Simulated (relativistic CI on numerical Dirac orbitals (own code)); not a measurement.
## Energy levels of Og XCVII

Method of calculation: Dirac-Coulomb-Breit CI, orbitals from a KLI potential per configuration, QED by a radiative potential, unscaled Slater integrals (own radial code, finite nucleus).

Configurations in the expansion (outside the closed core [Ne]): 3s2 3p6 3d4, 3s2 3p5 3d5, 3s2 3p4 3d6, 3s 3p6 3d5, 3p6 3d6, 3s2 3p6 3d3 4s, 3s 3p5 3d6, 3s2 3p6 3d3 4p, 3s2 3p6 3d3 4d, 3s2 3p4 3d5 4s, 3s2 3p5 3d4 4s, 3s2 3p6 3d3 4f, 3s2 3p6 3d2 4s2, 3s2 3p4 3d5 4p, 3s2 3p6 3d2 4s 4p, 3s2 3p5 3d4 4p, 3s2 3p6 3d2 4s 4d, 3s2 3p5 3d3 4s2, 3s2 3p6 3d2 4p2, 3s2 3p6 3d3 5s, 3s2 3p6 3d3 5p, 3s2 3p6 3d2 4p 4d, 3s2 3p5 3d3 4s 4p, 3s2 3p6 3d3 5d, 3s 3p6 3d4 4s, 3s2 3p6 3d3 5g, 3s2 3p6 3d3 6s, 3s 3p6 3d3 4s2. Levels of other configurations are missing.

The lowest level is 3s2 3p6 3d4 3P_0, with 62 % of that term; Hund's rules for 3s2 3p6 3d4 give 5D with J = 0, of which the calculation keeps J, while another term leads.

```tsv
No.	Configuration	Term	J	E (Ry)	%	Landé g	jj configuration (%)
1	3s2 3p6 3d4	3P	0	0.000	62		3d3/2^4 (100)
2	3s2 3p6 3d4	3P	1	45.884	50	1.469	3d3/2^3 3d5/2 (100)
3	3s2 3p6 3d4	1G	4	47.037	28	1.018	3d3/2^3 3d5/2 (100)
4	3s2 3p6 3d4	1D	2	47.967	23	1.135	3d3/2^3 3d5/2 (100)
5	3s2 3p6 3d4	3F	3	48.325	33	1.054	3d3/2^3 3d5/2 (100)
6	3p5 3d5(2D)	3F°	4	88.461	32	1.232	3p3/2^3 3d5/2 (100)
7	3p5 3d5(2D)	3P°	2	89.298	23	1.190	3p3/2^3 3d5/2 (100)
8	3p5 3d5(2D)	3D°	3	90.665	30	1.219	3p3/2^3 3d5/2 (100)
9	3s2 3p6 3d4	5D	2	92.739	64	1.345	3d3/2^2 3d5/2^2 (100)
10	3s2 3p6 3d4	5D	0	92.976	68		3d3/2^2 3d5/2^2 (100)
11	3s2 3p6 3d4	3H	4	92.998	41	1.098	3d3/2^2 3d5/2^2 (100)
12	3s2 3p6 3d4	3H	5	93.451	64	1.058	3d3/2^2 3d5/2^2 (100)
13	3s2 3p6 3d4	5D	3	93.475	45	1.179	3d3/2^2 3d5/2^2 (100)
14	3s2 3p6 3d4	1I	6	93.563	59	1.034	3d3/2^2 3d5/2^2 (100)
15	3p5 3d5(2F)	3D°	1	94.586	32	1.036	3p3/2^3 3d5/2 (100)
16	3s2 3p6 3d4	3F	3	94.753	43	0.994	3d3/2^2 3d5/2^2 (100)
17	3s2 3p6 3d4	3G	4	94.772	47	1.004	3d3/2^2 3d5/2^2 (100)
18	3s2 3p6 3d4	3D	1	94.821	49	0.976	3d3/2^2 3d5/2^2 (100)
19	3s2 3p6 3d4	3F	2	95.260	34	1.034	3d3/2^2 3d5/2^2 (100)
20	3s2 3p6 3d4	3F	2	97.105	59	0.907	3d3/2^2 3d5/2^2 (100)
21	3s2 3p6 3d4	3F	4	97.719	64	1.140	3d3/2^2 3d5/2^2 (100)
22	3s2 3p6 3d4	1D	2	99.876	59	1.049	3d3/2^2 3d5/2^2 (100)
23	3s2 3p6 3d4	1S	0	102.572	66		3d3/2^2 3d5/2^2 (99)
24	3p5 3d5(6S)	7P°	4	133.566	27	1.302	3p3/2^3 3d3/2^3 3d5/2^2 (99)
25	3p5 3d5(2H)	3H°	6	134.446	42	1.134	3p3/2^3 3d3/2^3 3d5/2^2 (100)
26	3p5 3d5(4D)	5F°	5	134.573	29	1.213	3p3/2^3 3d3/2^3 3d5/2^2 (100)
27	3p5 3d5(2F)	3F°	3	134.583	22	1.269	3p3/2^3 3d3/2^3 3d5/2^2 (100)
28	3p5 3d5(2H)	3I°	7	134.723	49	1.113	3p3/2^3 3d3/2^3 3d5/2^2 (100)
29	3p5 3d5(2F)	3F°	2	135.017	23	1.135	3p3/2^3 3d3/2^3 3d5/2^2 (100)
30	3p5 3d5(2F)	3F°	4	135.429	34	1.101	3p3/2^3 3d3/2^3 3d5/2^2 (100)
31	3p5 3d5(4P)	3P°	1	135.449	28	1.317	3p3/2^3 3d3/2^3 3d5/2^2 (100)
32	3s2 3p5 3d5	3F°	3	135.716	21	1.191	3p3/2^3 3d3/2^3 3d5/2^2 (100)
33	3p5 3d5(2G)	3H°	6	136.375	46	1.108	3p3/2^3 3d3/2^3 3d5/2^2 (100)
34	3p5 3d5(2D)	3F°	4	136.697	44	1.167	3p3/2^3 3d3/2^3 3d5/2^2 (100)
35	3p5 3d5(2G)	3G°	5	136.912	35	1.110	3p3/2^3 3d3/2^3 3d5/2^2 (100)
36	3p5 3d5(2S)	3P°	2	136.929	22	1.300	3p3/2^3 3d3/2^3 3d5/2^2 (100)
37	3p5 3d5(2D)	3D°	3	137.070	33	1.183	3p3/2^3 3d3/2^3 3d5/2^2 (99)
38	3p5 3d5(4F)	3G°	4	137.121	25	1.136	3p3/2^3 3d3/2^3 3d5/2^2 (100)
39	3p5 3d5(2F)	3G°	5	137.281	41	1.089	3p3/2^3 3d3/2^3 3d5/2^2 (100)
40	3p5 3d5(4P)	3D°	2	137.890	32	1.110	3p3/2^3 3d3/2^3 3d5/2^2 (100)
41	3p5 3d5(2F)	3D°	1	138.235	36	0.888	3p3/2^3 3d3/2^3 3d5/2^2 (100)
42	3p5 3d5(2G)	3F°	2	138.925	23	1.138	3p3/2^3 3d3/2^3 3d5/2^2 (99)
43	3p5 3d5(2F)	1F°	3	139.541	18	1.133	3p3/2^3 3d3/2^3 3d5/2^2 (100)
44	3p5 3d5(2F)	3G°	5	139.593	40	1.066	3p3/2^3 3d3/2^3 3d5/2^2 (100)
45	3s2 3p6 3d4	5D	4	140.102	45	1.160	3d3/2 3d5/2^3 (100)
```

Energies count from the lowest computed level; ° marks odd parity. Percentages are summed over parent terms; the parents shown are those of the largest component, closed shells are left out there. Filled j subshells are mostly left out of the jj labels.

The mean weight of the leading LS term, summed over parents, in these 45 levels is 40 %, and that of the leading jj configuration (from the same eigenvectors) 100 %, so jj coupling describes them better and the LS labels are nominal.

At this charge energies of transitions that change n are usually good to better than 1 %, and those within a shell (Δn = 0) to a few per cent.

LS names give the leading component of a level, which can be under half, so a name can repeat, a term be missing and a line seem to break the LS rules.

The run behind this took 27 s (wall time) on one thread (processor not recorded).
